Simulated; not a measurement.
Reactions of C2H6N2O, SMILES `N=C(O)CN`.

Program: an electronic-structure code. Geometries: PBE0-D4/def2-TZVP. ΔE: electronic, gas phase. CCSD(T)/CBS is the MP2 limit (def2-TZVPP, def2-QZVPP) plus CCSD(T) − MP2 in def2-TZVPP, frozen cores. This one scheme is used for every species. Functionals use def2-TZVPP. One conformer a species, not always the lowest.

```tsv
reaction	CCSD(T)/CBS(def2) (kcal/mol)
`N=C(O)CN` + `[SiH3]S` → `NCS[SiH3]` + `N=CO`	8.5
`N=C(O)CN` + H₂ → `CC(=N)O` + NH₃	-24.2
`N=C(O)CN` → `NC1NCO1`	?
`N=C(O)CN` + H₂ → `N=CCN` + H₂O	-7.8
`N=C(O)CN` + H₂O → `N=C(O)CO` + NH₃	4.4
```

Task: Fill in the missing values. (Best estimate.)

Result: the program gave: `N=C(O)CN` → `NC1NCO1`: +27.0 kcal/mol.

Largest T1 diagnostic: 0.014, for `N=CO`.

Wall times of runs on species here: CCSD(T)/def2-TZVPP single point (11 runs), 0.1 s to 2 min each. They ran on 2 to 4 threads of various AMD EPYC, Arm Neoverse and Intel Xeon processors (where recorded). Some shared hosts; development build.
